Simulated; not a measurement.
Reaction (substitution at a C–Sn bond): `N#[C][SnH2][Cl]` + `[SH][GeH3]` → `N#C[S][GeH3]` + `[Cl][SnH3]`

Program: an electronic-structure code. Geometries: PBE0-D4/def2-TZVP. ΔE: electronic, gas phase. CBS: MP2 limit from def2 TZ/QZ plus the TZ coupled-cluster correction, frozen cores. DFT in def2-TZVPP. def2 core potentials past Kr. For Ge, Sn outer-core shells are correlated without core-valence functions, which leaves a few kJ/mol of doubt a bond. Scalar relativity is left out up to krypton.

| level | ΔE (kcal/mol) | difference from CCSD(T)/CBS |
| --- | --- | --- |
| BLYP-D4 | 8.0 | -5.1 |
| PBE0-D4 | 8.7 | -4.4 |
| r2SCANh-D4 | 9.0 | -4.1 |
| BHLYP-D4 | 11.3 | -1.8 |
| ωB97X-V | 11.3 | -1.8 |
| PBE-QIDH | 10.9 | -2.2 |
| CAM-B3LYP | 10.7 | -2.4 |
| LC-ωPBE | 10.9 | -2.2 |
| RPA@PBE/def2-TZVPP | 13.3 | 0.2 |
| HF/def2-SVP | 14.7 | 1.6 |
| CCSD/def2-SVP | 13.1 | 0.0 |
| CCSD(T)/def2-SVP | 12.4 | -0.7 |
| SCS-MP2/def2-TZVPP | 12.8 | -0.3 |
| CCSD/def2-TZVPP | 13.6 | 0.5 |
| MP2/CBS(def2) | 12.4 | -0.7 |
| CCSD/CBS(def2) | 13.8 | 0.7 |
| CCSD(T)/CBS | 13.1 | 0 |

Largest T1 diagnostic among the species: 0.013.

Leaving LDA and LC-ωPBE aside and taking each functional with its dispersion term where it has one, the values, not all of them listed here, spread over 4.7 kcal/mol, from revPBE-D4 to ωB97M-V. LDA lies −2.3 kcal/mol from PBE without D4. From BLYP to BHLYP (50 % exact exchange), in def2-TZVPP and without D4, ΔE moves by +2.8 kcal/mol. At CCSD(T), def2-SVP lies −0.7 kcal/mol from the extrapolated value and def2-TZVPP −0.2 kcal/mol.

CCSD(T)/CBS has its own doubt, a few kJ/mol and more with outer-core shells, so smaller differences from it don't rank the levels.

Wall-clock times of runs on species here (5 to 7 atoms): BLYP-D4/def2-TZVPP single point (4 runs), 0.95 to 1.9 s each; PBE0-D4/def2-TZVPP single point (4 runs), 1.1 to 3 s each; CCSD(T)/def2-SVP single point (4 runs), 0.65 to 4.3 s each; B97M-V/def2-TZVPP single point (4 runs), 2.7 to 7 s each; wB97M-V/def2-TZVPP single point (4 runs), 3.6 to 10 s each; PBE0-D4/def2-TZVP vibrational analysis (4 runs), 15 to 95 s each. They ran on 2 threads of AMD EPYC 7B13 (where recorded). Some hosts were shared, so the times are rough. The program was a development build.
